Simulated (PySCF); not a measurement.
ClZn, charge +1, triplet, at a GFN2-xTB geometry of the parent state (such geometries of metal compounds can be far from the true shape) (a higher spin typed on purpose: for a closed-shell molecule this is an excited state); PBE/aug-cc-pVDZ in PySCF.

The PySCF input:
```python
from pyscf import gto, scf, dft

mol = gto.Mole()
mol.atom = '''
    Zn   -0.000000   -0.000000   -0.732351
    Cl    0.000000    0.000000    1.292384
'''
mol.basis = 'aug-cc-pvdz'
mol.charge = 1
mol.spin = 2
mol.verbose = 4
mol.build()

mf = dft.UKS(mol)
mf.xc = 'pbe'
mf.kernel()
mf.analyze()
```

The log (banner, timings and long lists left out):

```
PySCF version 2.14.0

[INPUT] verbose = 4
[INPUT] num. atoms = 2
[INPUT] num. electrons = 46
[INPUT] charge = 1
[INPUT] spin (= nelec alpha-beta = 2S) = 2
[INPUT] symmetry False subgroup None
[INPUT] Mole.unit = angstrom
[INPUT] Symbol           X                Y                Z      unit          X                Y                Z       unit  Magmom
[INPUT]  1 Zn     0.000000000000   0.000000000000  -0.732351000000 AA    0.000000000000   0.000000000000  -1.383942817051 Bohr   0.0
[INPUT]  2 Cl     0.000000000000   0.000000000000   1.292384000000 AA    0.000000000000   0.000000000000   2.442251807770 Bohr   0.0

nuclear repulsion = 133.291703639834
number of shells = 19
number of NR pGTOs = 188
number of NR cGTOs = 86
basis = aug-cc-pvdz
ecp = {}

******** <class 'pyscf.dft.uks.UKS'> ********
method = UKS
initial guess = minao
damping factor = 0
level_shift factor = 0
DIIS = <class 'pyscf.scf.diis.CDIIS'>
diis_start_cycle = 1
diis_space = 8
diis_damp = 0
SCF conv_tol = 1e-09
SCF conv_tol_grad = None
SCF max_cycles = 50
direct_scf = True
direct_scf_tol = 1e-13
number electrons alpha = 24  beta = 22
XC library pyscf.dft.libxc version 7.1.2
    S. Lehtola, C. Steigemann, M. J. T. Oliveira, and M. A. L. Marques,  SoftwareX 7, 1–5 (2018)
XC functionals = pbe
    J. P. Perdew, K. Burke, and M. Ernzerhof,  Phys. Rev. Lett. 77, 3865 (1996)
    J. P. Perdew, K. Burke, and M. Ernzerhof,  Phys. Rev. Lett. 78, 1396 (1997)
    J. P. Perdew, K. Burke, and M. Ernzerhof,  Phys. Rev. Lett. 77, 3865 (1996)
    J. P. Perdew, K. Burke, and M. Ernzerhof,  Phys. Rev. Lett. 78, 1396 (1997)
radial grids:
    Treutler-Ahlrichs [JCP 102, 346 (1995); DOI:10.1063/1.469408] (M4) radial grids

becke partition: Becke, JCP 88, 2547 (1988); DOI:10.1063/1.454033
pruning grids: <function nwchem_prune>
grids dens level: 3
symmetrized grids: False
atomic radii adjust function: <function treutler_atomic_radii_adjust>
small_rho_cutoff = 0
Set gradient conv threshold to 3.16228e-05
tot grids = 39520
init E= -2238.95503194125

cycle= 1 E= -2238.06024333771  delta_E= 0.895  |g|= 1.59  |ddm|= 1.45
cycle= 2 E= -2234.03330337319  delta_E= 4.03  |g|=    4  |ddm|= 4.55

cycle= 3 E= -2238.61968405869  delta_E= -4.59  |g|= 0.927  |ddm|= 3.78

cycle= 4 E= -2238.62572165596  delta_E= -0.00604  |g|= 0.525  |ddm|= 0.94

cycle= 5 E= -2238.76449917904  delta_E= -0.139  |g|= 0.179  |ddm|= 0.495

cycle= 6 E= -2238.77376540559  delta_E= -0.00927  |g|= 0.031  |ddm|= 0.169

cycle= 7 E= -2238.7740688813  delta_E= -0.000303  |g|= 0.0145  |ddm|= 0.0378

cycle= 8 E= -2238.77415253604  delta_E= -8.37e-05  |g|= 0.00238  |ddm|= 0.0168

cycle= 9 E= -2238.7741537052  delta_E= -1.17e-06  |g|= 0.000407  |ddm|= 0.00138

cycle= 10 E= -2238.77415374188  delta_E= -3.67e-08  |g|= 4.65e-05  |ddm|= 0.000295

cycle= 11 E= -2238.77415374303  delta_E= -1.15e-09  |g|= 4.61e-06  |ddm|= 5.87e-05

cycle= 12 E= -2238.77415374303  delta_E= -5.91e-12  |g|= 1.14e-06  |ddm|= 1.28e-05

Extra cycle  E= -2238.77415374304  delta_E= -3.18e-12  |g|= 1.33e-06  |ddm|= 3.32e-06
converged SCF energy = -2238.77415374304  <S^2> = 2.0028637  2S+1 = 3.0019085
**** SCF Summaries ****
Total Energy =                       -2238.774153743037004
Nuclear Repulsion Energy =             133.291703639834367
One-electron Energy =                -3369.112243498987937
Two-electron Energy =                  997.046386116116423
Two-electron Coulomb Energy =         1095.699650897459605
DFT Exchange-Correlation Energy =      -98.653264781343196
**** MO energy ****
                             alpha | beta                alpha | beta
MO #1   energy= -345.988106984389  | -345.986888319063  occ= 1 | 1
MO #2   energy= -101.033634951621  | -101.027197674115  occ= 1 | 1
MO #3   energy= -41.9439549616853  | -41.9421992526709  occ= 1 | 1
MO #4   energy= -37.0120278997759  | -37.0103258142148  occ= 1 | 1
MO #5   energy= -37.0108204998851  | -37.0081503555108  occ= 1 | 1
MO #6   energy= -37.0086200567597  | -37.0081417210935  occ= 1 | 1
MO #7   energy= -9.53173060275322  | -9.52507219239083  occ= 1 | 1
MO #8   energy= -7.36409513123075  | -7.34756226060023  occ= 1 | 1
MO #9   energy= -7.34642274600214  | -7.34034834918823  occ= 1 | 1
MO #10  energy= -7.34053762754782  | -7.33632476714812  occ= 1 | 1
MO #11  energy= -4.91401097738215  | -4.90982493577806  occ= 1 | 1
MO #12  energy= -3.34885588281945  | -3.34297650891077  occ= 1 | 1
MO #13  energy= -3.34741851080887  | -3.34255131102244  occ= 1 | 1
MO #14  energy= -3.34256244256997  | -3.33946118195391  occ= 1 | 1
MO #15  energy= -1.09233691715306  | -1.0488103292748   occ= 1 | 1
MO #16  energy= -0.73622630500876  | -0.724277641308139 occ= 1 | 1
MO #17  energy= -0.724313207839552 | -0.707259324565001 occ= 1 | 1
MO #18  energy= -0.713371246542486 | -0.706076310573749 occ= 1 | 1
MO #19  energy= -0.705414306805298 | -0.697792866428023 occ= 1 | 1
MO #20  energy= -0.705395044599457 | -0.697733259845964 occ= 1 | 1
MO #21  energy= -0.646922402323009 | -0.619692268256631 occ= 1 | 1
MO #22  energy= -0.638178405745649 | -0.580939821405544 occ= 1 | 1
MO #23  energy= -0.598354158429198 | -0.572195586505495 occ= 1 | 0
MO #24  energy= -0.430128829834242 | -0.383001420915688 occ= 1 | 0
MO #25  energy= -0.27626866719904  | -0.240081030566006 occ= 0 | 0
MO #26  energy= -0.268331700653226 | -0.237899903006025 occ= 0 | 0
MO #27  energy= -0.190296278114599 | -0.165166184266792 occ= 0 | 0
MO #28  energy= -0.141273453962717 | -0.11300613327283  occ= 0 | 0
MO #29  energy= -0.111538452011295 | -0.0966939770842896 occ= 0 | 0
MO #30  energy= -0.104411580604176 | -0.0950124135796756 occ= 0 | 0
MO #31  energy= -0.0980587691892014 | -0.0828126304616692 occ= 0 | 0
MO #32  energy= -0.0816889096738537 | -0.0555639437523875 occ= 0 | 0

To work with the spin densities directly, `use mulliken_meta_spin()` only printing them here.

 ** Mulliken spin pop alpha/beta on meta-lowdin orthogonal AOs **
 ** Mulliken Spin Density (per AO)  **
spin_pop of  0 Zn 1s        0.00000
spin_pop of  0 Zn 2s        0.00001
spin_pop of  0 Zn 3s        0.00006
spin_pop of  0 Zn 4s        0.80990
spin_pop of  0 Zn 5s        0.00491
spin_pop of  0 Zn 6s        0.00069
spin_pop of  0 Zn 7s        0.00023
spin_pop of  0 Zn 2px      -0.00000
spin_pop of  0 Zn 2py      -0.00000
spin_pop of  0 Zn 2pz       0.00000
spin_pop of  0 Zn 3px      -0.00001
spin_pop of  0 Zn 3py      -0.00001
spin_pop of  0 Zn 3pz      -0.00001
spin_pop of  0 Zn 4px       0.00025
spin_pop of  0 Zn 4py      -0.00001
spin_pop of  0 Zn 4pz       0.01487
spin_pop of  0 Zn 5px       0.00099
spin_pop of  0 Zn 5py       0.00000
spin_pop of  0 Zn 5pz       0.00383
spin_pop of  0 Zn 6px       0.00018
spin_pop of  0 Zn 6py       0.00002
spin_pop of  0 Zn 6pz       0.00003
spin_pop of  0 Zn 7px       0.00001
spin_pop of  0 Zn 7py       0.00000
spin_pop of  0 Zn 7pz       0.00011
spin_pop of  0 Zn 3dxy     -0.00040
spin_pop of  0 Zn 3dyz     -0.00018
spin_pop of  0 Zn 3dz^2     0.00811
spin_pop of  0 Zn 3dxz      0.04935
spin_pop of  0 Zn 3dx2-y2   -0.00040
spin_pop of  0 Zn 4dxy      0.00013
spin_pop of  0 Zn 4dyz      0.00010
spin_pop of  0 Zn 4dz^2     0.00069
spin_pop of  0 Zn 4dxz      0.00020
spin_pop of  0 Zn 4dx2-y2    0.00014
spin_pop of  0 Zn 5dxy      0.00029
spin_pop of  0 Zn 5dyz      0.00029
spin_pop of  0 Zn 5dz^2     0.00224
spin_pop of  0 Zn 5dxz      0.00027
spin_pop of  0 Zn 5dx2-y2    0.00030
spin_pop of  0 Zn 6dxy      0.00000
spin_pop of  0 Zn 6dyz      0.00011
spin_pop of  0 Zn 6dz^2     0.00022
spin_pop of  0 Zn 6dxz      0.00066
spin_pop of  0 Zn 6dx2-y2    0.00000
spin_pop of  0 Zn 4f-3      0.00000
spin_pop of  0 Zn 4f-2     -0.00001
spin_pop of  0 Zn 4f-1     -0.00003
spin_pop of  0 Zn 4f+0     -0.00003
spin_pop of  0 Zn 4f+1      0.00000
spin_pop of  0 Zn 4f+2     -0.00001
spin_pop of  0 Zn 4f+3      0.00000
spin_pop of  0 Zn 5f-3      0.00000
spin_pop of  0 Zn 5f-2     -0.00001
spin_pop of  0 Zn 5f-1     -0.00005
spin_pop of  0 Zn 5f+0      0.00021
spin_pop of  0 Zn 5f+1      0.00001
spin_pop of  0 Zn 5f+2     -0.00001
spin_pop of  0 Zn 5f+3      0.00000
spin_pop of  1 Cl 1s        0.00000
spin_pop of  1 Cl 2s       -0.00001
spin_pop of  1 Cl 3s        0.02408
spin_pop of  1 Cl 4s        0.01011
spin_pop of  1 Cl 5s        0.00012
spin_pop of  1 Cl 2px       0.00005
spin_pop of  1 Cl 2py      -0.00000
spin_pop of  1 Cl 2pz       0.00001
spin_pop of  1 Cl 3px       0.94244
spin_pop of  1 Cl 3py      -0.00056
spin_pop of  1 Cl 3pz       0.11603
spin_pop of  1 Cl 4px       0.00305
spin_pop of  1 Cl 4py       0.00042
spin_pop of  1 Cl 4pz       0.00236
spin_pop of  1 Cl 5px       0.00004
spin_pop of  1 Cl 5py      -0.00001
spin_pop of  1 Cl 5pz       0.00084
spin_pop of  1 Cl 3dxy      0.00001
spin_pop of  1 Cl 3dyz      0.00014
spin_pop of  1 Cl 3dz^2    -0.00050
spin_pop of  1 Cl 3dxz      0.00168
spin_pop of  1 Cl 3dx2-y2    0.00081
spin_pop of  1 Cl 4dxy      0.00000
spin_pop of  1 Cl 4dyz     -0.00004
spin_pop of  1 Cl 4dz^2     0.00006
spin_pop of  1 Cl 4dxz      0.00063
spin_pop of  1 Cl 4dx2-y2    0.00001
 ** Mulliken Spin Density (per atom)  **
spin density of  0 Zn =      0.89824
spin density of  1 Cl =      1.10176
 ** Mulliken pop alpha/beta on meta-lowdin orthogonal AOs **
 ** Mulliken pop       alpha | beta **
In total            24.00000 | 22.00000
 ** Mulliken atomic charges   ( Nelec_alpha | Nelec_beta ) **
charge of  0Zn =      0.88037  (    15.00894     14.11069 )
charge of  1Cl =      0.11963  (     8.99106      7.88931 )

WARN: System has nonzero charge 1; the dipole moment is origin-dependent.
Location of origin: [0. 0. 0.]

Dipole moment(X, Y, Z, Debye): -0.00000, -0.00000,  0.81610
```
